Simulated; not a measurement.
Calculated with an electronic-structure code (gas phase, PBE0-D4/def2-TZVP geometries, no zero-point term in ΔE). CCSD(T)/CBS is the MP2 limit (def2-TZVPP, def2-QZVPP) plus CCSD(T) − MP2 in def2-TZVPP, frozen cores. This one scheme is used for every species. DFT in def2-TZVPP. For Se outer-core shells are correlated without core-valence functions, which leaves a few kJ/mol of doubt a bond. Scalar relativity is left out up to krypton. One conformer a species, not always the lowest.

Reaction (formal exchange of groups at the Se–B bond): `B[Se]C` + `CBF` → `C[Se]B(C)F` + BH₃

`B[Se]C`:

```xyz
8

B     0.448    0.745   -1.426
Se   -1.030    0.625   -0.264
C    -0.381   -0.578    1.127
H     1.454    0.149   -1.190
H     0.310    1.439   -2.385
H     0.638   -0.873    0.890
H    -1.029   -1.452    1.165
H    -0.411   -0.057    2.083
```

`CBF`:

```xyz
7

C     0.259   -0.002   -0.637
B    -0.333    0.006    0.798
F     0.283   -0.631    1.786
H     1.188   -0.567   -0.731
H     0.433    1.028   -0.969
H    -0.479   -0.407   -1.339
H    -1.352    0.572    1.092
```

`C[Se]B(C)F`:

Cartesian coordinates in Å:
```
C -1.014 1.330 -0.840
Se -1.643 -0.501 -0.611
B -0.128 -1.302 0.299
C 1.200 -0.598 0.711
F -0.288 -2.593 0.596
H -1.818 1.872 -1.334
H -0.126 1.350 -1.467
H -0.812 1.785 0.128
H 1.317 0.418 0.336
H 1.260 -0.565 1.805
H 2.053 -1.196 0.376
```

BH₃:

```xyz
4

B     0.000    0.000    0.000
H     1.042    0.520    0.260
H    -0.213   -1.119    0.355
H    -0.829    0.599   -0.615
```

CCSD(T)/CBS gives +35.9 kJ/mol.

Problem. Another level gave +35.7 kJ/mol. Which?
A. PBE/def2-TZVPP
B. HF/def2-TZVPP
C. PBE0/def2-TZVPP
D. CAM-B3LYP-D4/def2-TZVPP

Solution. D. CAM-B3LYP-D4 35.7, PBE 46.8, PBE0 42.0, HF/def2-TZVPP 29.8 kJ/mol.

Problem. What do rigid-rotor, harmonic-oscillator terms from PBE0-D4/def2-TZVP frequencies (298.15 K, 1 bar) make of the CCSD(T)/CBS value? (An estimate is asked.)

Solution. The program gave: ΔZPE = -5.7 kJ/mol, ΔH = +33.4 kJ/mol, ΔS = -18 J/(mol·K), ΔG = +38.8 kJ/mol. Modes under 50 cm⁻¹ make the entropy rough.

Largest T1 diagnostic among the species: 0.013.

From BLYP to BHLYP (50 % exact exchange), in def2-TZVPP and without D4, ΔE moves by −8.9 kJ/mol. The D4 term adds −6.4 kJ/mol with B3LYP and −3.7 kJ/mol with PBE0; it sums over pairs of atoms, weighted by their polarisabilities, and B3LYP, whose exchange is more repulsive, gets the larger term.

B3LYP here is the variant with VWN-RPA as its local correlation; programs differ in this.

CCSD(T)/CBS has its own doubt, a few kJ/mol and more with outer-core shells, so smaller differences from it don't rank the levels.

Wall-clock times of runs on species here (4 to 11 atoms): PBE0-D4/def2-TZVPP single point (4 runs), 0.45 to 6 s each on 2 to 4 threads; CAM-B3LYP-D4/def2-TZVPP single point (4 runs), 0.65 to 7 s each on 2 to 4 threads; CCSD(T)/def2-TZVPP single point (4 runs), 0.85 s to 8.1 min each on 2 to 4 threads, plus one NVIDIA H100 GPU for one of the runs; CCSD(T)/def2-QZVPP single point (3 runs), 4.6 to 18 s each on 2 threads, plus one NVIDIA H100 GPU for 2 of the runs; MP2/def2-QZVPP single point, 51 s on 4 threads; PBE0-D4/def2-TZVP vibrational analysis (4 runs), 3.5 s to 5.4 min each on 2 to 4 threads. The processor was AMD EPYC 7R13 (where recorded). Some hosts and some GPUs were shared, and the program was a development build.
